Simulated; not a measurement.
Input (wB97M-V/def2-TZVPD):

Input:
```yaml
crystal:
  periodic: [false, false, false]
  atoms:
    - {symbol: Nb, position_ang: [0.33012928, 0.36377529, -0.22728905]}
    - {symbol: O, position_ang: [-0.88446054, 1.26817127, -0.98382573]}
    - {symbol: Cl, position_ang: [-0.37997744, -1.47412690, 1.01114454]}
basis:
  gaussian:
    orbitals: def2-TZVPD
hamiltonian:
  xc: {name: wB97M-V}
total_charge: -1
magnetization: {spin_polarized: true, initial_magnetization: 3}
```

End of the output:

```
integrals: 0.07 GiB planned
806 factors; their error is unknown
integrals: 0.10 GiB planned
194 factors; integrals over basis functions are off by at most 3.6e-5 eV
mean field: 0.87 GiB planned
mean field evaluation 1: about -16118.3021 eV, gradient 2.2e1 eV
mean field evaluation 2: about -16112.2059 eV, gradient 5.0e1 eV
mean field evaluation 4: about -16120.8018 eV, gradient 1.7e0 eV
mean field evaluation 8: about -16120.8517 eV, gradient 1.6e-1 eV
mean field evaluation 16: about -16120.8838 eV, gradient 1.8e-3 eV
mean field evaluation 32: about -16120.1930 eV, gradient 3.6e0 eV
mean field -16120.88380939 eV, -592.4315528676 hartree, gradient 6.1e-5 eV, S^2 3.760817; 3 other end points of the search recorded, 0 dependent functions left out
reference -16120.88385291 eV, -592.4315544669 hartree; 21, 18 occupied and 105, 108 virtual orbitals, 806 factors
Total energy: -16120.88385291 eV, -592.4315544669 hartree
```

This state (charge -1, quartet) is run at the relaxed geometry of the species with charge 0 and multiplicity 3.
